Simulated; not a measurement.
Results of a calculation; reference values are marked as such.
All-electron atom: Pb LXXV in [He] 2s2 2p4. Code: a radial shooting solver on a logarithmic mesh with Libxc functionals. Model: Dirac Kohn-Sham, PBE, spin-unpolarised, spherical densities, finite nucleus; open shells fill j = l - 1/2 first; Fermi nuclear charge, rms radius 5.5012 fm.

Normalised radial functions P(r) = r R(r) (large component), r in bohr:

r,1s1/2,2p1/2
0.0006788,1.6352,0.0747
0.0008425,1.9199,0.0922
0.001046,2.2465,0.1142
0.001287,2.6032,0.1411
0.001598,3.0186,0.1768
0.001967,3.4609,0.2209
0.002442,3.9592,0.2802
0.00303,4.4871,0.3577
0.003731,5.0067,0.4547
0.00463,5.5319,0.5858
0.005747,6.0050,0.7562
0.007075,6.3661,0.9667
0.008781,6.5871,1.2429
0.0109,6.5919,1.5857
0.01342,6.3442,1.9808
0.01665,5.7990,2.4505
0.0205,5.0114,2.9360
0.02545,3.9903,3.4262
0.03158,2.8863,3.8264
0.03889,1.8888,4.0363
0.04826,1.0530,3.9802
0.0599,0.4897,3.5916
0.07375,0.1895,2.9302
0.09153,0.0539,2.0724
0.1136,0.0109,1.2356
0.1399,0.0016,0.6148
0.1736,0.0001,0.2300
0.2137,0.0000,0.0656
0.2652,0.0000,0.0120
0.3292,0.0000,0.0013
0.4053,0.0000,0.0001
0.503,0.0000,0.0000

1s1/2: eigenvalue -95897 eV, 0 radial nodes, <r> = 0.0160 bohr, 90 % of the charge inside 0.0294 bohr. 2p1/2: eigenvalue -22524 eV, 0 radial nodes, <r> = 0.0534 bohr, 90 % of the charge inside 0.0890 bohr.

Timing: the run behind this needed 0.06 s of wall time on one thread (processor not recorded).
